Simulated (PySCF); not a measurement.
These are PySCF with TPSSh-D3(BJ)/def2-TZVP // TPSS-D3(BJ)/def2-SVP values and carry that method's errors. Gas-phase values, no solvent. One relaxed conformer stands for a flexible species; it need not be the lowest. 

Reference species: [Pt(CO)4] (neutral, multiplicity 1).

```
Quantity         Result
-------------  --------
HOMO           -7.15 eV
LUMO           -1.68 eV
HOMO–LUMO gap   5.47 eV
```

After one change: the HOMO goes up by 0.10 eV; the LUMO falls by 1.48 eV; the HOMO–LUMO gap drops by 1.59 eV.

Problem. Name the change that produced these shifts. The new species is one of these.
A. [Pt(CO)3(H2S)]
B. [Pt(CO)3(S(CH3)2)]
C. [Pt(CO)3(H2O)]
D. [Pt(CO)3(CNH)]

Solution. C, [Pt(CO)3(H2O)]
